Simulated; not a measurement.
Consider the formal exchange of groups at a Te–B bond: `C[Te]BF` + `[CH3][ZnH]` → `[CH3][Zn][Te]C` + `BF`.

Program: an electronic-structure code. Geometries: PBE0-D4/def2-TZVP. ΔE: electronic, gas phase. CBS: MP2 limit from def2 TZ/QZ plus the TZ coupled-cluster correction, frozen cores. This one scheme is used for every species. DFT in def2-TZVPP. Elements past krypton have def2 core potentials. For Te outer-core shells are correlated without core-valence functions, which leaves a few kJ/mol of doubt a bond. Scalar relativity is left out up to krypton. Each species was taken in one conformer, which may not be the lowest.

CCSD(T)/CBS gives -63.2 kJ/mol.

(1) Another level gave -49.6 kJ/mol. Which?
A. BLYP-D4/def2-TZVPP
B. PBE-QIDH/def2-TZVPP
C. BHLYP-D4/def2-TZVPP
D. PBE-D4/def2-TZVPP

Largest T1 diagnostic among the species: 0.014.

Results:

(1) A. BLYP-D4 -49.6, PBE-QIDH -58.4, BHLYP-D4 -68.7, PBE-D4 -43.0 kJ/mol.

From PBE to PBE0 (25 % exact exchange), in def2-TZVPP and without D4, ΔE moves by −9.6 kJ/mol. In def2-TZVPP, CCSD(T) changes the Hartree–Fock value by +33.3 kJ/mol (the triples alone add +4.5 kJ/mol) and MP2 changes it by +28.9 kJ/mol.

CCSD(T)/CBS has its own doubt, a few kJ/mol and more with outer-core shells, so smaller differences from it don't rank the levels.

Wall-clock times of runs on species here (4 to 10 atoms): BLYP-D4/def2-TZVPP single point (4 runs), 0.3 to 2.1 s each; PBE0-D4/def2-TZVP vibrational analysis (4 runs), 2.1 s to 2.1 min each. They ran on 2 to 4 threads of Arm Neoverse V2 or Intel Xeon Platinum 8488C (where recorded). Some hosts were shared with other jobs. The program was a development build.
